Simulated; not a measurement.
All-electron atom: Ts in [Rn] 5f14 6d10 7s2 7p5 (a chosen configuration; the ground configuration is not known).

All-electron calculation, scalar-relativistic Kohn-Sham, LDA (Slater exchange, Perdew-Wang correlation), spin-polarised, spherical densities, finite nucleus; open shells are filled with parallel spins first (spin-orbit coupling, left out, can overturn this in heavy ions); Fermi nuclear charge, rms radius 6.13 fm (estimated from 0.836 A^(1/3) + 0.57 fm); hard spherical wall at 4 bohr. Program: a radial shooting solver on a logarithmic mesh with Libxc functionals.

Energy parts (hartree):
| part | energy |
|---|---|
| total | -52862.6003 |
| kinetic | 73023.3269 |
| electron-nucleus | -143667.6112 |
| Hartree | 18500.8311 |
| exchange-correlation | -719.1471 |

Orbitals (lengths in bohr, moments of r in powers of bohr; r(max) is where P^2 peaks):
orbital  occ.  eigenvalue (hartree)      <r^4>   <1/r>       <r>    r(max)
1s up       1             -7978.572  4.642e-08   211.5  0.008973  0.004623
1s down     1             -7978.572  4.642e-08   211.5  0.008973  0.004623
2s up       1             -1662.204  5.459e-06   49.85   0.03776   0.03129
2s down     1             -1662.204  5.459e-06   49.85   0.03776   0.03129
2p up       3             -1205.641  7.370e-06   33.37   0.03921   0.02997
2p down     3             -1205.641  7.370e-06   33.37   0.03921   0.02997
3s up       1             -450.5376  0.0001971   17.49   0.09928   0.09156
3s down     1             -450.5372  0.0001971   17.49   0.09928   0.09156
3p up       3             -329.5373  0.0003178   13.09    0.1105    0.1018
3p down     3             -329.5369  0.0003178   13.09    0.1105    0.1018
3d up       5             -262.8797  0.0002613   11.66    0.1026   0.08482
3d down     5             -262.8793  0.0002613   11.66    0.1026   0.08482
4s up       1             -131.7906   0.003655   7.608    0.2117    0.2034
4s down     1             -131.7901   0.003655   7.608    0.2117    0.2034
4p up       3             -92.72138   0.006348   5.982    0.2417    0.2320
4p down     3             -92.72085   0.006348   5.982    0.2417    0.2320
4d up       5             -67.43657   0.007756   5.320    0.2500    0.2352
4d down     5             -67.43604   0.007756   5.320    0.2500    0.2352
4f up       7             -44.84852   0.006841   4.944    0.2361    0.1972
4f down     7             -44.84801   0.006841   4.944    0.2361    0.1972
5s up       1             -35.88242    0.05080   3.627    0.4140    0.4029
5s down     1             -35.88154    0.05080   3.627    0.4140    0.4029
5p up       3             -22.68002    0.09767   2.894    0.4853    0.4683
5p down     3             -22.67911    0.09766   2.894    0.4853    0.4683
5d up       5             -13.29538     0.1625   2.478    0.5442    0.5138
5d down     5             -13.29427     0.1624   2.478    0.5441    0.5137
5f up       7              -4.84009     0.3261   2.066    0.6256    0.5558
5f down     7              -4.83867     0.3259   2.066    0.6256    0.5558
6s up       1              -7.28204     0.7795   1.695    0.8216    0.7830
6s down     1              -7.27986     0.7793   1.695    0.8216    0.7830
6p up       3              -3.49664      1.962   1.297     1.026    0.9539
6p down     3              -3.49406      1.958   1.298     1.025    0.9539
6d up       5              -0.87023      6.794  0.9524     1.363     1.184
6d down     5              -0.86382      6.707  0.9548     1.359     1.183
6f up       0               0.75048      38.15  0.5273     2.236     2.228
6f down     0               0.76875      37.96  0.5294     2.231     2.217
7s up       1              -0.66305      19.53  0.6913     1.853     1.691
7s down     1              -0.64796      19.37  0.6939     1.849     1.686
7p up       3               0.08195      40.10  0.5361     2.292     2.263
7p down     2               0.10211      40.06  0.5367     2.290     2.260
7d up       0               0.78906      58.25  0.5119     2.515     2.747
7d down     0               0.80771      58.39  0.5103     2.519     2.747

The highest occupied level is 7p down at 2.779 eV. Summed over all electrons, <r^2> = 79.48 bohr^2, which gives a Langevin (diamagnetic) susceptibility term of -62.9 x 10^-6 cm^3/mol. The spin density at the nucleus is -53.69 e/bohr^3 (1s -3.32, 2s 1.36, 3s 0.74, 4s 0.04, 5s 0.07, 6s -1.58, 7s -51.00). Spin moment in Bohr magnetons: 1. The density falls to 0.001 e/bohr^3 at r = 3.73 bohr. The electron density at the nucleus is 6.484e+07 e/bohr^3 (large components only).

The run behind this took 0.38 s of wall time on one thread (processor not recorded).
